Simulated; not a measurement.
Born–Oppenheimer molecular dynamics of BrH5Sn (7 atoms, charge 0, multiplicity 1). It starts at the highest image of a converged band. Of that band: A vibrational analysis at the climbing image gives 2 clearly imaginary modes (883i, 59i cm⁻¹): a point of higher order, so a lower path passes nearby.

Method: RKS PBE/def2-SVP.

* ensemble: NVE (velocity Verlet)
* time step: 0.5 fs
* steps asked: 200
* starting velocities drawn for: 300 K
* seed: 11646

First frame:

```xyz
7
Properties=species:S:1:pos:R:3
Sn -0.185 0.000 -0.137
H -0.036 0.000 1.880
H 1.559 0.000 -0.025
H -0.687 1.495 -0.816
H -0.687 -1.495 -0.816
Br -2.745 0.000 1.389
H -0.971 0.000 1.932
```

(1) What does the run give?

(2) What happens to the structure?

(3) How do temperature and energy run in time?

Answers

(1) The run went to its last step.

```yaml
steps_done: 200
time_covered: 100 fs
mean_temperature_over_the_second_half: 1448 K
spread_of_the_potential_energy_over_the_second_half: 10.9 meV per atom
mean_potential_energy_of_the_second_half_above_the_start: -106.0 meV per atom
```

The conserved energy stayed within 0.22 meV per atom of its start (net change 0.008 meV per atom), so the integration is sound. The kinetic energy rose, since the run started high on the potential surface and went downhill. It ends in pieces (BrH + H4Sn), so much of that is their flight and rotation, not heat. A run of 0.1 ps of so small a system gives no equilibrium averages. The orbitals stay closed-shell, which can raise the energy where a bond breaks towards radicals; this wasn't checked here.

(2) Between its relaxed ends the band would form Sn1–Br6, H2–H7 and break Sn1–H2, Br6–H7. These pairs go: Sn1–Br6 2.98 → 4.08 Å, H2–H7 0.94 → 6.43 Å, Sn1–H2 2.02 → 1.67 Å, Br6–H7 1.86 → 1.37 Å. In the last frame they stand as before the step (other bonds may differ from the relaxed reactants and products). It ends as BrH + H4Sn. Pairs count as bonded within 1.25 times the sum of covalent radii (0.12 Å more for H–H). Another seed would give other details.

(3) 
| time (fs) | T (K) | potential energy less start (eV) | conserved less start (meV/atom) |
| --- | --- | --- | --- |
| 0 | 300 | 0.000 | 0.00 |
| 3 | 183 | 0.076 | 0.08 |
| 6 | 138 | 0.105 | 0.09 |
| 9 | 243 | 0.037 | 0.04 |
| 12 | 271 | 0.019 | 0.08 |
| 15 | 403 | -0.066 | 0.07 |
| 18 | 565 | -0.172 | -0.05 |
| 21 | 556 | -0.165 | 0.12 |
| 24 | 847 | -0.354 | -0.06 |
| 27 | 859 | -0.361 | 0.08 |
| 30 | 1082 | -0.505 | 0.01 |
| 33 | 1153 | -0.552 | -0.07 |
| 36 | 1174 | -0.565 | 0.01 |
| 39 | 1271 | -0.628 | -0.04 |
| 42 | 1084 | -0.506 | 0.13 |
| 45 | 1353 | -0.682 | -0.13 |
| 48 | 1228 | -0.599 | 0.17 |
| 51 | 1362 | -0.687 | -0.11 |
| 54 | 1175 | -0.564 | 0.12 |
| 57 | 1415 | -0.721 | -0.04 |
| 60 | 1379 | -0.697 | 0.03 |
| 63 | 1483 | -0.765 | -0.09 |
| 66 | 1430 | -0.730 | 0.02 |
| 69 | 1310 | -0.652 | 0.10 |
| 72 | 1518 | -0.788 | -0.12 |
| 75 | 1440 | -0.736 | 0.13 |
| 78 | 1555 | -0.812 | -0.08 |
| 81 | 1345 | -0.674 | 0.13 |
| 84 | 1628 | -0.859 | -0.08 |
| 87 | 1511 | -0.782 | 0.10 |
| 90 | 1606 | -0.845 | -0.11 |
| 93 | 1480 | -0.762 | 0.04 |
| 96 | 1421 | -0.724 | 0.08 |
| 99 | 1590 | -0.834 | -0.12 |

Time of the run: 7.4 min on 1 thread of Arm Neoverse V2, on a shared host, peak memory 0.11 GiB.
